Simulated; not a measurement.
Results of a calculation; reference values are marked as such.
All-electron atom: the aluminium ion Al2+ in [He] 2s1.5 2p6 3s1.5 (fractional occupations, a model configuration). Code: a radial shooting solver on a logarithmic mesh with Libxc functionals. Model: non-relativistic Kohn-Sham, TPSS, spin-unpolarised, spherical densities, point nucleus; meta-GGA in the generalised Kohn-Sham scheme.

Local quantities along the radius. ELF = 1/(1 + alpha^2) is the electron localisation function; alpha = (tau - tau_W)/tau_unif compares the Pauli kinetic energy density with that of the uniform gas; r v_xc is r times the local exchange-correlation potential (hartree bohr, multiplicative part alone); -r V(r) is the screened charge that the Kohn-Sham potential presents (atomic units); 4 pi r^2 rho is in e/bohr.

r (bohr)	ELF	alpha	r v_xc	-r V(r)	4 pi r^2 rho
0.00709	1.000	0.009037	-0.2085	12.90	0.7284
0.009014	1.000	0.009668	-0.2223	12.84	1.120
0.01155	1.000	0.01057	-0.2400	12.74	1.722
0.01468	1.000	0.01181	-0.2607	12.63	2.565
0.01867	1.000	0.01359	-0.2854	12.49	3.739
0.02392	1.000	0.01638	-0.3154	12.31	5.360
0.03041	1.000	0.02064	-0.3489	12.09	7.327
0.03866	0.999	0.02771	-0.3863	11.82	9.579
0.04954	0.998	0.04088	-0.4283	11.48	11.91
0.06298	0.996	0.06595	-0.4707	11.09	13.70
0.08006	0.986	0.1201	-0.5122	10.64	14.46
0.1026	0.938	0.2562	-0.5475	10.11	13.79
0.1304	0.740	0.5932	-0.5588	9.509	11.90
0.1658	0.367	1.312	-0.5290	8.803	9.748
0.2125	0.209	1.946	-0.4702	7.964	8.636
0.2701	0.322	1.450	-0.5958	7.249	9.373
0.3433	0.612	0.7957	-0.7823	6.533	11.17
0.44	0.794	0.5093	-0.8996	5.724	12.18
0.5593	0.838	0.4395	-0.8487	4.878	10.91
0.7168	0.792	0.5132	-0.8256	4.216	7.594
0.9112	0.541	0.9216	-0.7240	3.682	4.100
1.158	0.131	2.577	-0.5619	3.217	1.868
1.484	0.088	3.224	-0.4525	2.863	1.080
1.887	0.614	0.7931	-0.6259	2.846	0.9272
2.399	0.982	0.1350	-0.6518	2.741	0.6707
3.074	0.999	0.02320	-0.4170	2.441	0.2898
3.908	1.000	0.004215	-0.3969	2.401	0.07354
4.968	1.000	0.0007302	-0.2640	2.264	0.009431
6.366	1.000	0.0001075	-0.1088	2.109	0.0004584

On this mesh the ELF has minima near r = 0.21, 1.3 bohr, which separate the shells, and maxima near 0.56 (0.84).

Timing: the calculation behind this needed 0.08 s of wall time on one thread of Intel Xeon Platinum 8488C. The host was shared, so the time is rough.
